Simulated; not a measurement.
Ba V, configuration [Kr] 4d10 5s2 5p4 (the NIST ground configuration).

Calculated with a radial shooting solver on a logarithmic mesh with Libxc functionals: Dirac Kohn-Sham, PBE, spin-unpolarised, spherical densities, point nucleus; open shells fill j = l - 1/2 first.

Energy parts (eV):
part                      energy
total                 -221384.10
kinetic                236356.37
electron-nucleus      -536385.45
Hartree                 84005.45
exchange-correlation    -5360.47

Orbitals (lengths in bohr, moments of r in powers of bohr; r(max) is where P^2 peaks):
orbital  occ.  eigenvalue (eV)      <r>   r(max)   <1/r>  small-component weight
1s1/2       2        -37270.40  0.02558  0.01642   60.71                4.28e-02
2s1/2       2        -5922.454   0.1093  0.09302   14.25                9.24e-03
2p1/2       2        -5580.890  0.09193  0.07107   14.23                9.27e-03
2p3/2       4        -5199.130  0.09793  0.07614   12.99                8.75e-03
3s1/2       2        -1281.670   0.2916   0.2665   5.122                2.79e-03
3p1/2       2        -1138.376   0.2815   0.2531   5.033                2.73e-03
3p3/2       4        -1064.573   0.2934   0.2642   4.724                2.59e-03
3d3/2       4        -813.3099   0.2643   0.2133   4.585                2.47e-03
3d5/2       6        -797.5773   0.2681   0.2164   4.506                2.43e-03
4s1/2       2        -283.1328   0.6734   0.6252   2.104                8.42e-04
4p1/2       2        -231.0163   0.6962   0.6372   1.999                7.78e-04
4p3/2       4        -215.6012   0.7232   0.6613   1.899                7.33e-04
4d3/2       4        -130.4354   0.7916   0.6902   1.675                5.93e-04
4d5/2       6        -127.8039   0.8013   0.6982   1.651                5.81e-04
4f5/2       0         -35.5283    1.195   0.7966   1.094                2.77e-04
4f7/2       0         -35.3015    1.203   0.8017   1.086                2.74e-04
5s1/2       2         -70.0581    1.576    1.447  0.8416                1.95e-04
5p1/2       2         -55.5427    1.737    1.575  0.7560                1.62e-04
5p3/2       2         -53.0602    1.799    1.634  0.7251                1.52e-04
6s1/2       0         -27.5990    3.268    3.148  0.4001                6.04e-05

The highest occupied level is 5p3/2 at -53.060 eV. The density falls to 0.001 e/bohr^3 at r = 3.38 bohr. For comparison, the ionisation energy in NIST's Atomic Spectra Database is 58 eV (theoretical). In exact Kohn-Sham theory the highest level is minus the ionisation energy, but local and semilocal functionals leave it too shallow, through self-interaction and a potential that decays too fast; potentials with the right tail come closer. Summed over all electrons, <r^2> = 33.17 bohr^2, which gives a Langevin (diamagnetic) susceptibility term of -26.3 x 10^-6 cm^3/mol.

Beside tabulated values, note that spin-unpolarised runs miss the spin-polarisation part of the exchange energy of open shells.

Run time: the calculation behind this took 0.17 s of wall time on one thread (processor not recorded).
